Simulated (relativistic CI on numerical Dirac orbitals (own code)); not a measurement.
Computed by Dirac-Coulomb-Breit CI, KLI orbitals optimised for each configuration, a model potential for QED, unscaled Slater integrals (own radial code, finite nucleus).

The strongest absorption lines from the ground level of an ion, among the configurations computed and to levels below about 882 eV (vacuum wavelength in Å, gf): 29.454 (0.1), 32.238 (1.1), 37.647 (2.1), 44.954 (10), 55.559 (0.77).

Problem. Which ion is it?
A. Cn XXXV
B. Mc XXXVIII
C. Cn XXXIII
D. Sg XXIX

Solution. A. Cn XXXV has 78 electrons and the ground level 5s2 5p6 5d10 1S_0; the strongest line goes to 5s2 5p6 5d9 5f 1P°_1. The pattern of lines fixes the number of electrons, and along that sequence the line energies rise steadily with the charge (about as its square where n changes within one kind of shell, about linearly where n is kept but much faster in heavy ions where fine structure, which grows about as Z⁴, sets the gap, and irregularly where shells cross), which fixes Z. Configurations outside the model, such as inner-shell arrays, can give stronger lines. At this charge energies of transitions that change n are usually good to better than 1 %, and those within a shell (Δn = 0) to a few per cent.

LS names give the leading component of a level, which can be under half, so a name can repeat, a term be missing and a line seem to break the LS rules.

Run time: the calculation behind this took 1.3 s of wall time on one thread of Arm Neoverse N1. The host was shared with other jobs.
